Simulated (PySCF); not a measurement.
Correlation energy of Rn (radon, neutral)

[Rn], closed-shell 1S. All numbers are calculated (PySCF 2.14, the spin-free X2C one-electron Hamiltonian (Gaussian nucleus), in x2c-TZVPPall). Frozen: [Xe] 4f14 5d10; 8 electrons correlated.

```
  level  correlation energy (mhartree)
   CCSD                        -140.53
    (T)                          -4.06
CCSD(T)                        -144.59
```

Diagnostics: T1 = 0.0034, D1 = 0.0074, largest double amplitude 0.044.

Cost of the coupled-cluster step: roughly 0.3 core-seconds, for 8 correlated electrons.
